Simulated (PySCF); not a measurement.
## Circular dichroism: `C[C@@H]1[C@@H]2C[C@H]1[S@](=O)C2`, C₆H₁₀OS

Molfile (atoms numbered from 1):
```
C6H10OS
     RDKit          3D

 18 19  0  0  0  0  0  0  0  0999 V2000
    2.1058    0.0288   -0.1787 C   0  0  0  0  0  0  0  0  0  0  0  0
    0.6521    0.4496   -0.0661 C   0  0  2  0  0  0  0  0  0  0  0  0
   -0.2282   -0.3712    0.9013 C   0  0  2  0  0  0  0  0  0  0  0  0
   -0.5115   -1.3353   -0.2629 C   0  0  0  0  0  0  0  0  0  0  0  0
   -0.2972   -0.1017   -1.1317 C   0  0  1  0  0  0  0  0  0  0  0  0
   -1.8526    0.8444   -0.7682 S   0  0  0  0  0  4  0  0  0  0  0  0
   -1.5669    2.2677   -0.9410 O   0  0  0  0  0  0  0  0  0  0  0  0
   -1.5027    0.4355    1.0277 C   0  0  0  0  0  0  0  0  0  0  0  0
    2.6439    0.3159    0.7224 H   0  0  0  0  0  0  0  0  0  0  0  0
    2.2070   -1.0452   -0.3106 H   0  0  0  0  0  0  0  0  0  0  0  0
    2.5719    0.5252   -1.0270 H   0  0  0  0  0  0  0  0  0  0  0  0
    0.5991    1.5343    0.0622 H   0  0  0  0  0  0  0  0  0  0  0  0
    0.1864   -0.7416    1.8376 H   0  0  0  0  0  0  0  0  0  0  0  0
    0.2504   -2.0985   -0.3979 H   0  0  0  0  0  0  0  0  0  0  0  0
   -1.4984   -1.7963   -0.2937 H   0  0  0  0  0  0  0  0  0  0  0  0
   -0.0443   -0.1483   -2.1849 H   0  0  0  0  0  0  0  0  0  0  0  0
   -2.3380   -0.1305    1.4345 H   0  0  0  0  0  0  0  0  0  0  0  0
   -1.3855    1.3735    1.5653 H   0  0  0  0  0  0  0  0  0  0  0  0
  1  2  1  0
  2  3  1  0
  3  4  1  0
  4  5  1  0
  5  6  1  0
  6  7  2  0
  6  8  1  1
  5  2  1  0
  8  3  1  0
  1  9  1  0
  1 10  1  0
  1 11  1  0
  2 12  1  1
  3 13  1  1
  4 14  1  0
  4 15  1  0
  5 16  1  6
  8 17  1  0
  8 18  1  0
M  END
```

Method: PySCF 2.14.0, TDDFT LC-wPBE/def2-SVPD circular dichroism and optical rotation, one conformer, gas phase. Geometry: GFN2-xTB.

(1) Assign R or S to each stereocentre.

(2) Which excitations and rotatory strengths does the calculation give?

## Answers

(1) C2 R, C3 S, C5 R, S6 R.

(2) Rotatory strengths R in 10⁻⁴⁰ esu² cm², velocity form and length form (origin at the centre of mass); f in length form.
| state | E (eV) | λ (nm) | f | R (velocity) | R (length) | main |
| --- | --- | --- | --- | --- | --- | --- |
| 1 | 6.01 | 206 | 0.029 | +8.4 | +6.1 | HOMO→LUMO+2 0.23, HOMO→LUMO+4 0.17 |
| 2 | 6.25 | 198 | 0.010 | +17.8 | +19.5 | HOMO→LUMO+3 0.24, HOMO→LUMO+1 0.20 |
| 3 | 7.13 | 174 | 0.007 | +25.0 | +26.6 | HOMO−1→LUMO+1 0.28, HOMO−1→LUMO+3 0.25 |
| 4 | 7.30 | 170 | 0.082 | +1.2 | +1.0 | HOMO→LUMO+1 0.39, HOMO→LUMO 0.37 |
| 5 | 7.33 | 169 | 0.035 | -11.5 | -14.0 | HOMO−1→LUMO+2 0.29, HOMO−1→LUMO+7 0.12 |
| 6 | 7.78 | 159 | 0.048 | -7.7 | -6.7 | HOMO→LUMO+2 0.32, HOMO→LUMO+3 0.23 |
| 7 | 7.97 | 156 | 0.004 | -2.7 | -2.4 | HOMO→LUMO+3 0.19, HOMO→LUMO+7 0.16 |
| 8 | 8.18 | 152 | 0.035 | -9.4 | -10.1 | HOMO→LUMO+10 0.26, HOMO→LUMO+9 0.12 |
| 9 | 8.42 | 147 | 0.003 | +6.8 | +4.5 | HOMO−1→LUMO 0.46, HOMO−1→LUMO+1 0.21 |
| 10 | 8.50 | 146 | 0.052 | -38.2 | -36.7 | HOMO−1→LUMO+3 0.31, HOMO−1→LUMO+1 0.17 |
| 11 | 8.59 | 144 | 0.039 | -8.8 | -9.3 | HOMO→LUMO+10 0.21, HOMO→LUMO+9 0.14 |
| 12 | 8.86 | 140 | 0.009 | -4.2 | -5.3 | HOMO−1→LUMO+3 0.15, HOMO−1→LUMO+2 0.14 |

Among the states computed, the strongest CD band (largest |R|) is state 10. The largest dissymmetry factor in size, g = 4R/(D+G), with D and G the electric and magnetic dipole strengths, is +0.032 for state 3 (velocity form, f = 0.008), among bands with |R| over 0.5. The mirror image has the same energies and oscillator strengths and all R with the opposite sign.

Timing: the PySCF run behind this (18 atoms in its input) took 2.6 min of wall time on one thread of Arm Neoverse V1, with a peak memory of 0.99 GiB. The host was shared with other jobs.
